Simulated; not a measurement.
The table gives one normalised radial function P(r) = r R(r) of Pa+ in [Rn] 5f2 7s2 (r in bohr). Calculated with a radial shooting solver on a logarithmic mesh with Libxc functionals: scalar-relativistic Kohn-Sham, PBEsol, spin-unpolarised, spherical densities, point nucleus.

r,P
0.0006463,0.0180
0.0007584,0.0200
0.0008829,0.0221
0.001036,0.0244
0.001216,0.0270
0.001427,0.0296
0.001674,0.0324
0.001949,0.0352
0.002288,0.0380
0.002684,0.0408
0.00315,0.0433
0.003697,0.0455
0.004304,0.0470
0.00505,0.0477
0.005927,0.0473
0.006955,0.0453
0.008097,0.0417
0.009502,0.0357
0.01115,0.0271
0.01309,0.0159
0.01536,0.0019
0.01788,-0.0133
0.02098,-0.0306
0.02462,-0.0475
0.02889,-0.0618
0.0339,-0.0705
0.03947,-0.0707
0.04632,-0.0599
0.05435,-0.0365
0.06378,-0.0019
0.07485,0.0387
0.08714,0.0746
0.1023,0.0982
0.12,0.0959
0.1408,0.0615
0.1653,-0.0005
0.1924,-0.0692
0.2258,-0.1256
0.2649,-0.1381
0.3109,-0.0916
0.3648,0.0044
0.4247,0.1098
0.4984,0.1885
0.5849,0.1928
0.6864,0.1082
0.8055,-0.0408
0.9377,-0.1909
1.1,-0.2963
1.291,-0.3019
1.515,-0.1954
1.764,-0.0128
2.07,0.2158
2.43,0.4236
2.851,0.5639
3.346,0.6135
3.895,0.5769
4.571,0.4701
5.364,0.3304
6.295,0.2002
7.387,0.1034
8.6,0.0466
10.09,0.0164
11.84,0.0046

Which n and l does it have? It may be an empty orbital.

Answer. n = 7, l = 0: the number of nodes gives n - l - 1 = 6, the rise at small r (about r^(l+1), flatter next to the nucleus through relativity) gives l, and the extent must fit the shell. The curve is that of 7s. 7s: eigenvalue -9.789 eV, 6 radial nodes at r = 0.0157, 0.0643, 0.165, 0.363, 0.774, 1.78 bohr, <r> = 3.74 bohr, 90 % of the charge inside 5.34 bohr.

Run time: the calculation behind this took 0.2 s on one thread (processor not recorded).
